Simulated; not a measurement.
Basis sets compared for MoCp(NO)2(CN) (C₆H₅MoN₃O₂). Total charge 0; singlet. Geometry PBE-D4/def2-SVP. The program on 2 threads of AMD EPYC 7R13 on a shared host and a share (18 GiB) of an NVIDIA H100 80GB HBM3; times are rough, and most runs start from earlier orbitals.

```xyz
17

Mo    0.595    0.395    0.296
C    -1.747   -0.016    0.126
C    -1.117   -1.291    0.258
C    -0.268   -1.494   -0.874
C    -0.378   -0.336   -1.720
C    -1.291    0.576   -1.103
H    -2.455    0.428    0.837
H    -1.232   -1.979    1.103
H     0.354   -2.378   -1.061
H     0.138   -0.186   -2.677
H    -1.600    1.550   -1.502
N     0.627    2.135    0.880
O     0.550    3.272    1.165
N     2.337    0.432   -0.281
O     3.404    0.429   -0.772
C     0.967   -0.492    2.146
N     1.116   -1.046    3.177
```

In the def2 sets Mo takes a core potential; there is no spin–orbit coupling. Single mean-field runs in def2-TZVP are fitted with def2-universal-jkfit. The restricted singlet is unstable towards broken spin symmetry in Hartree–Fock (as tested in another run); at PBE-D4/def2-SVP, PBE0-D4/def2-SVP, PBE0-D4/def2-TZVP this wasn't settled.

Binding counts from free atoms (Mo septet, C triplet, H doublet, N quartet, O triplet) in the same basis, without a counterpoise term.

| level | functions | energy (Eh) | HOMO (eV) | LUMO (eV) | binding per atom (eV) | wall time |
| --- | --- | --- | --- | --- | --- | --- |
| PBE-D4/def2-SVP | 210 | -613.6068 | -5.84 | -4.26 | 5.24 | 6 s |
| PBE0-D4/def2-SVP | 210 | -613.5126 | -7.01 | -3.53 | 4.93 | 9 s |

(1) Estimate the rows for PBE-D4/def2-TZVP (with forces), PBE0-D4/def2-TZVP (with forces).

## Answers

(1) 
| level | functions | energy (Eh) | HOMO (eV) | LUMO (eV) | binding per atom (eV) | wall time |
| --- | --- | --- | --- | --- | --- | --- |
| PBE-D4/def2-TZVP (with forces) | 411 | -614.2444 | -5.94 | -4.34 | 5.17 | 3.3 s |
| PBE0-D4/def2-TZVP (with forces) | 411 | -614.1511 | -7.05 | -3.54 | 4.87 | 3.6 s |
